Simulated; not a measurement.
Reaction (substitution at a C–Si bond): `CC([SiH3])S` + NH₃ → `CC(N)S` + SiH₄

Computed with an electronic-structure code on PBE0-D4/def2-TZVP structures; ΔE is electronic, products minus reactants. CCSD(T)/CBS is the MP2 limit (def2-TZVPP, def2-QZVPP) plus CCSD(T) − MP2 in def2-TZVPP, frozen cores. This one scheme is used for every species. Functionals use def2-TZVPP. B3LYP here is the variant with VWN-RPA as its local correlation; programs differ in this. Each species was taken in one conformer, which may not be the lowest.

`CC([SiH3])S`:

```xyz
12

C    -0.670    0.463   -1.231
C     0.514    0.179   -0.320
Si    0.084    0.109    1.514
S     1.406   -1.346   -0.757
H    -1.118    1.433   -0.994
H    -0.366    0.469   -2.280
H    -1.446   -0.299   -1.115
H     1.277    0.955   -0.449
H    -0.678    1.324    1.923
H     1.318    0.008    2.332
H    -0.773   -1.085    1.747
H     0.452   -2.211   -0.369
```

NH₃:

```xyz
4

N    -0.276   -0.018    0.055
H     0.228    0.448    0.800
H     0.144   -0.932   -0.061
H    -0.097    0.502   -0.795
```

`CC(N)S`:

Cartesian coordinates in Å:
```
C 0.518 0.331 -0.890
C -0.458 0.082 0.246
N -0.695 -1.306 0.571
S 0.112 0.837 1.813
H 0.622 1.396 -1.111
H 1.505 -0.066 -0.639
H 0.162 -0.167 -1.796
H -1.427 0.526 0.001
H 0.183 -1.793 0.709
H -1.201 -1.766 -0.175
H 0.678 1.926 1.270
```

SiH₄:

```xyz
5

Si    0.000    0.000    0.000
H     1.147   -0.440   -0.833
H    -0.490    1.314   -0.488
H     0.435    0.128    1.414
H    -1.092   -1.001   -0.093
```

```json
{"level": "r2SCAN-D4", "ΔE (kJ/mol)": "60.0"}
{"level": "B97M-V", "ΔE (kJ/mol)": "59.0"}
{"level": "B3LYP", "ΔE (kJ/mol)": "52.2"}
{"level": "r2SCANh", "ΔE (kJ/mol)": "59.3"}
{"level": "HF/def2-SVP", "ΔE (kJ/mol)": "37.2"}
{"level": "CCSD/def2-SVP", "ΔE (kJ/mol)": "41.0"}
{"level": "MP2/def2-TZVPP", "ΔE (kJ/mol)": "64.2"}
{"level": "CCSD(T)/def2-TZVPP", "ΔE (kJ/mol)": "58.3"}
```

What does CCSD(T)/CBS give? (Best estimate.)

The program gave: +62.3 kJ/mol. The listed levels differ from it by -2.3, -3.3, -10.1, -3.0, -25.1, -21.3, 1.9, -4.0 kJ/mol.

What do rigid-rotor, harmonic-oscillator terms from PBE0-D4/def2-TZVP frequencies (298.15 K, 1 bar) make of the CCSD(T)/CBS value? (Estimate.)

The calculation gave: ΔZPE = -2.1 kJ/mol, ΔH = +58.0 kJ/mol, ΔS = -13 J/(mol·K), ΔG = +61.7 kJ/mol.

Largest T1 diagnostic among the species: 0.011.

In def2-TZVPP, CCSD(T) changes the Hartree–Fock value by +12.4 kJ/mol (the triples alone add +1.3 kJ/mol) and MP2 changes it by +18.3 kJ/mol. At CCSD(T), def2-SVP lies −21.0 kJ/mol from the extrapolated value and def2-TZVPP −4.0 kJ/mol. The D4 term adds +5.6 kJ/mol with B3LYP and +3.2 kJ/mol with PBE0; it sums over pairs of atoms, weighted by their polarisabilities, and B3LYP, whose exchange is more repulsive, gets the larger term.

CCSD(T)/CBS has its own doubt, a few kJ/mol and more with outer-core shells, so smaller differences from it don't rank the levels.

Wall-clock times of runs on species here (4 to 12 atoms): PBE0-D4/def2-TZVPP single point (4 runs), 0.45 to 4 s each; r2SCAN-D4/def2-TZVPP single point (4 runs), 1.2 to 7 s each; B97M-V/def2-TZVPP single point (4 runs), 1.2 to 13 s each; PBE0-D4/def2-TZVP relaxation (4 runs), 2 to 32 s each; MP2/def2-QZVPP single point (2 runs), 24 to 32 s each; PBE0-D4/def2-TZVP vibrational analysis (4 runs), 7.5 s to 3.2 min each. They ran on 2 to 4 threads of various AMD EPYC and Arm Neoverse processors (where recorded). Some hosts were shared, so the times are rough. The program was a development build.
